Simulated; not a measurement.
Ds I, configuration [Rn] 5f14 6d9 7s1 (a chosen configuration; the ground configuration is not known). All-electron calculation, scalar-relativistic Kohn-Sham, PBE, spin-polarised, spherical densities, point nucleus; open shells are filled with parallel spins first (spin-orbit coupling, left out, can overturn this in heavy ions). Program: a radial shooting solver on a logarithmic mesh with Libxc functionals.

Normalised radial functions P(r) = r R(r), r in bohr:

```
   r/bohr * 5f up, o 6p up, + 6p down (the largest magnitude, 1.28, reaches the edge; | marks zero, & curves that meet)
 0.001873                             &
 0.002198                             &
 0.002559                             &
 0.003003                             *&
 0.003496                             *&
 0.004102                             *&
 0.004776                             *&
 0.005604                             *&
 0.006524                             * &
 0.007656                             * &
 0.008985                             *  &
  0.01046                             *  &
  0.01227                             *  &
  0.01429                             *   &
  0.01677                             *   &
  0.01952                             *    &
  0.02291                             *    &
  0.02667                             *    &
   0.0313                             |*  &
  0.03673                             |* &
  0.04276                             |&
  0.05018                            &| *
  0.05841                          &  |  *
  0.06855                        &    |   *
   0.0798                       &     |     *
  0.09365                       &     |       *
    0.109                         &   |          *
   0.1279                            &|            *
   0.1501                             |   &          *
   0.1748                             |      &       *
   0.2051                             |        &    *
   0.2388                             |      &   *
   0.2802                             | &  *
   0.3262                         &*  |
   0.3828                  *&         |
   0.4457          *     &            |
    0.523     *             &         |
   0.6137  *                        & |
   0.7145   *                         |      &
   0.8384      *                      |               &
   0.9761          *                  |                     &
    1.145               *             |                      &
    1.333                    *        |                    &
    1.565                       *     |               &
    1.822                          *  |          &
    2.138                           * |      &
    2.509                            *|  &
    2.921                             * &
    3.427                             *&
     3.99                             &
    4.682                             &
    5.451                             &
    6.397                             &
    7.447                             &
    8.739                             &
```

5f up: eigenvalue -55.616 eV, 1 radial node at r = 0.310 bohr, <r> = 0.753 bohr, 90 % of the charge inside 1.14 bohr. 6p up: eigenvalue -52.825 eV, 4 radial nodes at r = 0.0465, 0.132, 0.295, 0.636 bohr, <r> = 1.23 bohr, 90 % of the charge inside 1.76 bohr. 6p down: eigenvalue -52.325 eV, 4 radial nodes at r = 0.0465, 0.132, 0.295, 0.636 bohr, <r> = 1.23 bohr, 90 % of the charge inside 1.76 bohr.

The calculation behind this took 0.54 s on one thread of Arm Neoverse N1. The host was shared with other jobs, which can slow a run.
